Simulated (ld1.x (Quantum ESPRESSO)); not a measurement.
**polonium PAW: all-electron and pseudo phase curves**

* Element: Po
* Generator: ld1.x (Quantum ESPRESSO) 7.5
* Type: PAW
* Functional: PBE
* Relativity: scalar-relativistic
* Frozen core: [Xe] 4f14
* Valence charge: 16
* Reference configuration: 5d10 6s2 6p4
* Partial waves: 6s (bound): rcut 1.50, rcutus 1.80 bohr; 6s channel at -0.65 Ry: rcut 1.50, rcutus 1.80 bohr; 6p (bound): rcut 1.95, rcutus 2.55 bohr; 6p channel at 0.05 Ry: rcut 1.95, rcutus 2.55 bohr; 5d (bound): rcut 1.15, rcutus 1.55 bohr; 5d channel at 1.55 Ry: rcut 1.15, rcutus 1.55 bohr
* Local potential: all-electron potential smoothed inside 1.45 bohr (lloc = -1)
* Core correction: Bessel-smoothed model core, default radius (core density twice the valence density)
* Augmentation charge: BG, radius 0.90 bohr

The phase is arctan(r·u′/u) with u = r·R(r), unwrapped; energies in Ry, scanned from -4 to 5 Ry. A pole is an energy at which the radial function vanishes at the test radius. The pseudo phase is shifted by a multiple of π to meet the all-electron one at the reference energy, and phase errors are pseudo minus all-electron; the curves can meet again beyond the range given. Levels narrower than the energy grid can be missing from the lists of poles. n/a: not evaluated, since a narrow level or a reset projector energy made the automatic matching unsafe.

```csv
channel,radius (bohr),reference energy (Ry),"poles, all-electron","poles, pseudo",unbroken range about the reference energy with phases within 0.05 rad,phase error 1 Ry above the reference energy (rad)
s,2.75,-1.24,-0.51,-0.51,below 2.7,-0.000
p,2.75,-0.41,1.13,1.13,n/a,n/a
d,2.75,-2.44,"-2.39, 3.67","-2.39, -0.26, 3.57",below -0.4,+0.002
```

Note: ghost states, extra bound levels that the all-electron valence spectrum of the same l lacks: s at -159.1 eV, p at -48.4 eV (d not tested). A true bound ghost makes a file unfit for plane-wave use. Its overlap operator is not positive definite in a basis up to 400 Ry (lowest eigenvalue d -6.57), so the file is unfit for use: the generalised eigenproblem breaks down once the basis is large enough, and its test numbers describe a broken file.

Phases in the p channel:

```csv
E (Ry),all-electron,pseudo
-4.00,1.365,4.504
-3.76,1.356,4.493
-3.52,1.346,1.361
-3.28,1.334,1.337
-3.04,1.321,1.322
-2.80,1.305,1.306
-2.56,1.286,1.286
-2.32,1.262,1.262
-2.08,1.231,1.231
-1.84,1.190,1.190
-1.60,1.133,1.133
-1.36,1.046,1.046
-1.12,0.901,0.901
-0.88,0.626,0.626
-0.64,0.079,0.078
-0.40,-0.623,-0.623
-0.16,-1.052,-1.052
0.08,-1.266,-1.266
0.32,-1.386,-1.386
0.56,-1.462,-1.462
0.80,-1.516,-1.516
1.04,-1.558,-1.558
1.28,-1.592,-1.592
1.52,-1.621,-1.621
1.76,-1.648,-1.648
2.00,-1.673,-1.674
2.24,-1.700,-1.700
2.48,-1.727,-1.728
2.72,-1.758,-1.759
2.96,-1.793,-1.795
3.20,-1.836,-1.840
3.44,-1.892,-1.898
3.68,-1.968,-1.980
3.92,-2.082,-2.106
4.16,-2.267,-2.319
4.40,-2.594,-2.711
4.64,-3.126,-3.316
4.88,-3.681,-3.842
```

The phases are scanned on a grid, which can step over a narrow ghost, so a range of agreement may be shorter than given.

The run behind this took 3.5 s (wall time) on one thread (processor not recorded).
